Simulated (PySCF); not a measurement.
The PySCF input:
```python
from pyscf import gto, scf, dft

mol = gto.M(
    atom='''
Sb    0.001796   -0.002684    0.402632
F    -1.261065   -0.927082   -0.761131
F    -0.181799    1.560283   -0.749366
F     1.432688   -0.617995   -0.771085
''',
    basis='def2-svp',
    ecp={'Sb': 'def2-svp'},
    charge=0,
    spin=0,
    verbose=4,
)

mf = dft.RKS(mol)
mf.xc = 'm062x'
mf.kernel()
mf.analyze()
```

### Question
Give the total energy at the level M062X/def2-SVP in PySCF.

### Answer
-14678.4090 eV

### Question
What is the computed nuclear repulsion energy (M062X/def2-SVP)?

### Answer
215.9215 Eh

### Question
What is the computed HOMO-LUMO gap (M062X/def2-SVP)?

### Answer
10.16 eV

### Question
Predict the number of basis functions from M062X/def2-SVP.

### Answer
68
